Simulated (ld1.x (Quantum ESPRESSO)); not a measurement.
## Building the ultrasoft potential for Ir (Z = 77) (PBE, scalar-relativistic).

ld1.x (Quantum ESPRESSO) 7.5 was run on this input:

```
&input
   title='Ir', zed=77., rel=1, dft='PBE', iswitch=3,
   config='[Xe] 4f14 5d7 6s1.5 6p0.5',
   nld=3, rlderiv=3.15, eminld=-6.0, emaxld=5.0, deld=0.02
 /
 &inputp
   pseudotype=3, tm=.true., lloc=-2, rcloc=2.75,
   nlcc=.false.,
   which_augfun='PSQ', rmatch_augfun_nc=.true.,
   file_pseudopw='Ir.UPF', file_wfcaegen='ae.wfc', file_wfcncgen='nc.wfc', file_beta='beta', file_chi='chi', file_wfcusgen='us.wfc'
 /
6
6S  1  0   1.50   0.00  2.30  2.90  0.0
6S  1  0   0.00   0.30  2.30  2.90  0.0
5P  2  1   6.00   0.00  1.90  2.10  0.0
6P  3  1   0.50   0.00  1.90  2.10  0.0
5D  3  2   7.00   0.00  1.60  2.10  0.0
5D  3  2   0.00  -0.20  1.60  2.10  0.0
 &test
   configts(1)='5p6 5d7 6s1.5 6p0.5'
 /
```

Command:

```bash
ld1.x < Ir.in > Ir.out
```

The program printed (shortened: banner, matrices, multipoles, cross overlaps and the repeated all-electron block are left out):

```
Program LD1 v.7.5
     --------------------------- All-electron run ----------------------------

     Ir
     scalar relativistic calculation

     atomic number is 77.00
     dft =PBE   lsd =0 sic =0 latt =0  beta=0.20 tr2=1.0E-14
     Exchange-correlation= PBE
                           (   1   4   3   4   0   0   0)
     mesh =1277 r(mesh) = 100.10249 a.u. xmin = -7.00 dx = 0.01250
     1 Ry =  13.60569312 eV, c = 137.03599908

     n l     nl                  e(Ry)          e(Ha)          e(eV)
     1 0     1S 1( 2.00)     -5596.1693     -2798.0846    -76139.7619
     2 0     2S 1( 2.00)      -979.0042      -489.5021    -13320.0308
     2 1     2P 1( 6.00)      -850.3959      -425.1979    -11570.2250
     3 0     3S 1( 2.00)      -229.0385      -114.5193     -3116.2281
     3 1     3P 1( 6.00)      -191.4401       -95.7200     -2604.6750
     4 0     4S 1( 2.00)       -48.9197       -24.4598      -665.5858
     4 1     4P 1( 6.00)       -36.5912       -18.2956      -497.8488
     3 2     3D 1(10.00)      -150.0934       -75.0467     -2042.1252
     5 0     5S 1( 2.00)        -7.2754        -3.6377       -98.9862
     5 1     5P 1( 6.00)        -4.0943        -2.0472       -55.7062
     4 2     4D 1(10.00)       -21.4601       -10.7301      -291.9797
     4 3     4F 1(14.00)        -4.6440        -2.3220       -63.1846
     5 2     5D 1( 7.00)        -0.5946        -0.2973        -8.0900
     6 0     6S 1( 1.50)        -0.5165        -0.2583        -7.0274
     6 1     6P 1( 0.50)        -0.1255        -0.0628        -1.7075

     final scf error:  9.9E-15 reached in  32 iterations

     Etot =  -35654.917311 Ry,  -17827.458655 Ha, -485109.863253 eV

     Ekin =   39650.755499 Ry,   19825.377749 Ha,  539476.011409 eV
     Encl =  -88480.657952 Ry,  -44240.328976 Ha,-1203840.679419 eV
     Eh   =   13866.988677 Ry,    6933.494338 Ha,  188669.992475 eV
     Exc  =    -692.003533 Ry,    -346.001767 Ha,   -9415.187716 eV

     normalization and overlap integrals

     s(1S/1S) =  1.000000  <r> =   0.0174  <r2> =    0.0004  r(max) =   0.0108
     s(2S/2S) =  1.000000  <r> =   0.0736  <r2> =    0.0064  r(max) =   0.0620
     s(2P/2P) =  1.000000  <r> =   0.0662  <r2> =    0.0054  r(max) =   0.0514
     s(3S/3S) =  1.000000  <r> =   0.1904  <r2> =    0.0415  r(max) =   0.1749
     s(3P/3P) =  1.000000  <r> =   0.1913  <r2> =    0.0424  r(max) =   0.1749
     s(4S/4S) =  1.000000  <r> =   0.4233  <r2> =    0.2022  r(max) =   0.3990
     s(4P/4P) =  1.000000  <r> =   0.4505  <r2> =    0.2307  r(max) =   0.4195
     s(3D/3D) =  1.000000  <r> =   0.1733  <r2> =    0.0352  r(max) =   0.1414
     s(5S/5S) =  1.000000  <r> =   0.9778  <r2> =    1.0731  r(max) =   0.8880
     s(5P/5P) =  1.000000  <r> =   1.1337  <r2> =    1.4550  r(max) =   1.0062
     s(4D/4D) =  1.000000  <r> =   0.4784  <r2> =    0.2647  r(max) =   0.4247
     s(4F/4F) =  1.000000  <r> =   0.5352  <r2> =    0.3510  r(max) =   0.3940
     s(5D/5D) =  1.000000  <r> =   1.7055  <r2> =    3.4947  r(max) =   1.2920
     s(6S/6S) =  1.000000  <r> =   2.8595  <r2> =    9.3662  r(max) =   2.3838
     s(6P/6P) =  1.000000  <r> =   4.5180  <r2> =   24.3123  r(max) =   3.3828

     ------------------------ End of All-electron run ------------------------

     --------------------- Generating US pseudopotential ---------------------

      Generating local potential from pseudized AE potential:
      Matching radius rcloc =   2.7500
      Enforcing V''(0)=0 (lloc=-2)

      Local pseudo, rcloc= 2.735 Estimated cut-off energy=     4.29 Ry
      Wfc-us  6S rcutus= 2.875  Estimated cut-off energy=     5.74 Ry
      Wfc-us  6S rcutus= 2.875  Estimated cut-off energy=     7.82 Ry
      Wfc-us  5P rcutus= 2.078  Estimated cut-off energy=    20.44 Ry
      Wfc-us  6P rcutus= 2.078  Estimated cut-off energy=    38.18 Ry
      Wfc-us  5D rcutus= 2.078  Estimated cut-off energy=    27.03 Ry
      Wfc-us  5D rcutus= 2.078  Estimated cut-off energy=    29.19 Ry

     Q pseudized with Bessel functions
     Expected ecutrho=     159.1105 due to l1=  2   l2=  2

     ------------------- End of pseudopotential generation -------------------

     Computing logarithmic derivative in   3.15808
     Computing logarithmic derivative in   3.15808
     Computing the partial wave expansion
     R is outside the sphere for l=    0 j= 0.00
     R is outside the sphere for l=    0 j= 0.00
     R is outside the sphere for l=    1 j= 0.00
     R is outside the sphere for l=    1 j= 0.00
     R is outside the sphere for l=    2 j= 0.00
     R is outside the sphere for l=    2 j= 0.00

     ---------------------- Testing the pseudopotential ----------------------

     Ir
     scalar relativistic calculation

     atomic number is 77.00   valence charge is 15.00
     dft =PBE   lsd =0 sic =0 latt =0  beta=0.20 tr2=1.0E-14
     mesh =1277 r(mesh) = 100.10249 xmin = -7.00 dx = 0.01250

     n l     nl             e AE (Ry)        e PS (Ry)    De AE-PS (Ry)
     2 1     5P   1( 6.00)       -4.09433       -4.09432       -0.00001
     3 2     5D   1( 7.00)       -0.59461       -0.59460       -0.00000
     1 0     6S   1( 1.50)       -0.51651       -0.51650       -0.00000
     3 1     6P   1( 0.50)       -0.12550       -0.12550       -0.00000

     eps = 5.1E-16  iter =  8

     Etot =  -35654.917311 Ry,  -17827.458655 Ha, -485109.863253 eV
     Etotps =  -151.345165 Ry,     -75.672582 Ha,   -2059.155868 eV

     Ekin =      37.878362 Ry,      18.939181 Ha,     515.361374 eV
     Encl =    -260.932502 Ry,    -130.466251 Ha,   -3550.167543 eV
     Ehrt =     126.698761 Ry,      63.349380 Ha,    1723.824457 eV
     Ecxc =     -16.357280 Ry,      -8.178640 Ha,    -222.552135 eV
     Epseu=     -38.632506 Ry,     -19.316253 Ha,    -525.622020 eV

     ---------------------- End of pseudopotential test ----------------------
```

Generation and configuration tests took about 1.8 s on one core of a shared server CPU.
